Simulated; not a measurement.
Problem. Species: Cf2+. Configuration: [Rn] 5f10 (the NIST ground configuration). All-electron calculation, Dirac Kohn-Sham, LDA (Slater exchange, Perdew-Zunger correlation), spin-unpolarised, spherical densities, point nucleus; open shells are shared between the two j in proportion to 2j + 1. Program: a radial shooting solver on a logarithmic mesh with Libxc functionals. Some entries of the table are withheld. Estimate them.

orbital,occ.,eigenvalue (eV),<1/r> (bohr^-1),<r^2> (bohr^2)
1s1/2,2,-135369.9,138.9,0.0002173
2s1/2,2,-25918.67,35.60,0.003168
2p1/2,2,(1),35.43,0.002152
2p3/2,4,(2),24.52,0.003311
3s1/2,2,-6681.261,12.83,0.02057
3p1/2,2,-6281.598,12.70,0.01836
3p3/2,4,-5047.633,9.804,0.02442
3d3/2,4,(3),9.711,(4)
3d5/2,6,(5),9.169,(6)
4s1/2,2,-1772.233,(7),0.09418
4p1/2,2,-1589.307,5.381,0.09322
4p3/2,4,-1257.176,4.383,0.1194
4d3/2,4,-971.8962,4.212,0.1168
4d5/2,6,-912.3813,4.020,0.1248
4f5/2,6,-536.1334,3.778,0.1142
4f7/2,8,-519.8189,3.706,0.1180
5s1/2,2,-414.8224,2.489,0.3883
5p1/2,2,-340.4269,2.374,0.4159
5p3/2,4,-255.4734,1.992,0.5342
5d3/2,4,-147.6683,(8),0.6531
5d5/2,6,-135.0801,(9),0.7027
6s1/2,2,-70.6631,1.033,1.900
6p1/2,2,-48.8400,0.9126,(10)
6p3/2,4,-35.7377,0.7475,(11)
5f5/2,4.28571,-19.3237,1.157,1.676
5f7/2,5.71429,-17.6912,1.119,1.816

Solution. 
(1) 2p1/2 eigenvalue (eV): -25036.42
(2) 2p3/2 eigenvalue (eV): -19768.56
(3) 3d3/2 eigenvalue (eV): -4433.282
(4) 3d3/2 <r^2> (bohr^2): 0.01816
(5) 3d5/2 eigenvalue (eV): -4192.778
(6) 3d5/2 <r^2> (bohr^2): 0.01975
(7) 4s1/2 <1/r> (bohr^-1): 5.500
(8) 5d3/2 <1/r> (bohr^-1): 1.772
(9) 5d5/2 <1/r> (bohr^-1): 1.695
(10) 6p1/2 <r^2> (bohr^2): 2.387
(11) 6p3/2 <r^2> (bohr^2): 3.350

Run time: the calculation behind this took 0.29 s of wall time on one thread of Arm Neoverse N1. The host was shared, so the time is rough.
